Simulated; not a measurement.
Species: Pa4+. Configuration: [Rn] 5f1. Method: scalar-relativistic Kohn-Sham, PBE, spin-polarised, spherical densities, point nucleus; open shells are filled with parallel spins first (spin-orbit coupling, left out, can overturn this in heavy ions); computed with a radial shooting solver on a logarithmic mesh with Libxc functionals.

X-ray form factor f0, the Fourier transform of the density (f0(0) = 87):

sin(theta)/lambda (1/angstrom)  f0 (electrons)
0.05                                    86.140
0.1                                     83.728
0.15                                    80.198
0.2                                     76.084
0.25                                    71.852
0.3                                     67.807
0.4                                     60.713
0.5                                     54.814
0.6                                     49.722
0.8                                     41.299
1                                       34.863
1.25                                    28.696
1.5                                     23.828
2                                       17.324

Timing: the calculation behind this took 0.47 s (wall time) on one thread (processor not recorded).
